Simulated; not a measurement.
Fm2+, configuration [Rn] 5f11 6d1 (not the ground configuration).

All-electron calculation, scalar-relativistic Kohn-Sham, r2SCAN, spin-unpolarised, spherical densities, finite nucleus; meta-GGA in the generalised Kohn-Sham scheme; Fermi nuclear charge, rms radius 5.89 fm (estimated from 0.836 A^(1/3) + 0.57 fm). Program: a radial shooting solver on a logarithmic mesh with Libxc functionals.

Energy parts (eV):
| part | energy |
|---|---|
| total | -944122.87 |
| kinetic | 1153638.91 |
| electron-nucleus | -2428192.84 |
| Hartree | 345393.08 |
| exchange-correlation | -14962.02 |

Orbitals (lengths in bohr, moments of r in powers of bohr):
| orbital | occ. | eigenvalue (eV) | <r^4> |
|---|---|---|---|
| 1s | 2 | -142731.2 | 1.240e-07 |
| 2s | 2 | -27636.45 | 0.00001624 |
| 2p | 6 | -22215.86 | 0.00001626 |
| 3s | 2 | -7190.110 | 0.0005700 |
| 3p | 6 | -5709.559 | 0.0007309 |
| 3d | 10 | -4583.665 | 0.0005732 |
| 4s | 2 | -1940.629 | 0.01103 |
| 4p | 6 | -1457.436 | 0.01603 |
| 4d | 10 | -1026.218 | 0.01974 |
| 4f | 14 | -590.8324 | 0.02012 |
| 5s | 2 | -461.7363 | 0.1819 |
| 5p | 6 | -307.6542 | 0.3071 |
| 5d | 10 | -159.5383 | 0.5877 |
| 5f | 11 | -24.3181 | 4.063 |
| 6s | 2 | -79.9394 | 4.344 |
| 6p | 6 | -43.5514 | 11.31 |
| 6d | 1 | -14.1994 | 90.15 |

The highest occupied level is 6d at -14.199 eV. Summed over all electrons, <r^2> = 56.10 bohr^2, which gives a Langevin (diamagnetic) susceptibility term of -44.4 x 10^-6 cm^3/mol. The density falls to 0.001 e/bohr^3 at r = 3.78 bohr. The electron density at the nucleus is 1.368e+07 e/bohr^3 (large components only).

The calculation behind this took 0.16 s of wall time on one thread (processor not recorded).
